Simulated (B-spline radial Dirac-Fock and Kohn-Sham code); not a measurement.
# Fr 5p1/2: cross section and angular parameters

System: neutral francium, configuration 1s2 2s2 2p6 3s2 3p6 3d10 4s2 4p6 4d10 4f14 5s2 5p6 5d10 6s2 6p6 7s1; threshold 182.0 eV (tabulated edge). Model: Dirac-Hartree-Slater photoionisation with a Latter tail; cross sections with all multipoles, angular parameters from the dipole term and its interference with E2. Program: an atomic code on a B-spline grid.

Input of the calculation (task.json; shells as n, l, electrons):

```json
{"items": [{
  "Z": 87,
  "q": 0,
  "cfg": [[1, 0, 2], [2, 0, 2], [2, 1, 6], [3, 0, 2], [3, 1, 6], [3, 2, 10], [4, 0, 2], [4, 1, 6], [4, 2, 10], [4, 3, 14], [5, 0, 2], [5, 1, 6], [5, 2, 10], [6, 0, 2], [6, 1, 6], [7, 0, 1]],
  "A": 223,
  "rrms": 5.6951,
  "do": "xps",
  "hv": [55.7, 60, 66.1, 80, 100, 102.0, 118.0, 131.0, 148.0, 184.0, 223.0, 233.0, 300, 332.0, 369.0, 454.0, 642.0, 675.0, 1150.0, 1253.6, 1486.9, 2000, 2300.0, 2984.4, 3340.0, 4250.0, 4770.0, 6710.0, 7490.0, 8410.0],
  "edges": {"K": 101137.0, "L1": 18639.0, "L2": 17907.0, "L3": 15031.0, "M1": 4652.0, "M2": 4327.0, "M3": 3663.0, "M4": 3136.0, "M5": 3000.0, "N1": 1153.0, "N2": 980.0, "N3": 810.0, "N4": 603.0, "N5": 577.0, "N6": 268.0, "N7": 268.0, "O1": 234.0, "O2": 182.0, "O3": 140.0}
}]}
```

Run with: `python xray2_run.py task.json out`

For linearly polarised light dσ/dΩ = σ/(4π) [1 + β P₂(cos θ) + (δ + γ cos²θ) sin θ cos φ], with θ from the polarisation vector and φ the angle between the beam and the projection of the electron momentum on the plane normal to the polarisation.

```
hν (eV)  σ (kb)       β       γ       δ
    223     141   1.331   0.625  -0.050
    233     122   1.142   0.648  -0.050
    300    57.8   0.249   0.293   0.004
    332    45.8   0.043   0.119   0.028
    369    37.5  -0.051  -0.004   0.047
    454    28.0   0.069  -0.036   0.063
    642    20.0   0.630   0.249   0.047
    675    19.1   0.710   0.295   0.042
   1150    11.2   1.329   0.530   0.007
 1253.6       ?       ?       ?       ?
 1486.9    8.43   1.496   0.482  -0.001
   2000    5.79   1.618   0.344  -0.006
   2300    4.79   1.655   0.266  -0.007
 2984.4    3.30   1.700   0.126  -0.008
   3340    2.78   1.711   0.075  -0.008
   4250    1.89   1.721   0.004  -0.009
   4770    1.56   1.720  -0.007  -0.009
   6710   0.847   1.699   0.061  -0.009
   7490   0.688   1.688   0.118  -0.008
   8410   0.550   1.673   0.197  -0.007
```

Task: Give the values at Mg Kα (1253.6 eV).

Result: σ = 10.2 kb, β = 1.393, γ = 0.524, δ = 0.004.
